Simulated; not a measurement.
Values are calculated unless marked as measured or tabulated.
The einsteinium ion Es3.75+, 95.25 electrons, occupied as [Hg] 5f(up 5, down 5) 6p(up 3, down 2.25) (fractional occupations, a model configuration). Level of theory: scalar-relativistic Kohn-Sham, BLYP, spin-polarised, spherical densities, point nucleus (a radial shooting solver on a logarithmic mesh with Libxc functionals).

X-ray form factor f0, the Fourier transform of the density (f0(0) = 95.25):

sin(theta)/lambda (1/angstrom),f0 (electrons)
0.05,94.421
0.1,92.061
0.15,88.511
0.2,84.214
0.25,79.603
0.3,75.016
0.4,66.666
0.5,59.749
0.6,54.070
0.8,45.264
1,38.716
1.25,32.469
1.5,27.445
2,19.894

Timing: the run behind this took 0.81 s of wall time on one thread (processor not recorded).
